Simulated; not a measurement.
The potassium anion K0.25-, 19.25 electrons, occupied as [Ar] 4s(up 1, down 0.25) (fractional occupations, a model configuration).

Calculated with a radial shooting solver on a logarithmic mesh with Libxc functionals: scalar-relativistic Kohn-Sham, PBE, spin-polarised, spherical densities, finite nucleus; Fermi nuclear charge, rms radius 3.4349 fm.

Energy parts (hartree):
part                       energy
total                  -602.10574
kinetic                 605.71366
electron-nucleus      -1433.75221
Hartree                 259.31565
exchange-correlation    -33.38283

Orbitals (lengths in bohr, moments of r in powers of bohr; r(max) is where P^2 peaks):
| orbital | occ. | eigenvalue (hartree) | <r> | <r^4> | r(max) |
|---|---|---|---|---|---|
| 1s up | 1 | -129.3934 | 0.08105 | 0.0002014 | 0.05302 |
| 1s down | 1 | -129.3931 | 0.08105 | 0.0002014 | 0.05302 |
| 2s up | 1 | -12.94081 | 0.3876 | 0.05662 | 0.3181 |
| 2s down | 1 | -12.94050 | 0.3876 | 0.05661 | 0.3181 |
| 2p up | 3 | -10.24759 | 0.3506 | 0.04878 | 0.2627 |
| 2p down | 3 | -10.24730 | 0.3506 | 0.04877 | 0.2627 |
| 3s up | 1 | -1.25303 | 1.269 | 5.803 | 1.077 |
| 3s down | 1 | -1.25171 | 1.268 | 5.778 | 1.077 |
| 3p up | 3 | -0.64595 | 1.437 | 11.26 | 1.156 |
| 3p down | 3 | -0.64409 | 1.434 | 11.14 | 1.156 |
| 4s up | 1 | -0.05811 | 5.239 | 1739 | 4.378 |
| 4s down | 0.25 | -0.04381 | 5.209 | 1811 | 4.178 |

The highest occupied level is 4s down at -1.192 eV. The electron density at the nucleus is 5213 e/bohr^3 (large components only).

Cost: the calculation behind this needed 0.17 s of wall time on one thread (processor not recorded).
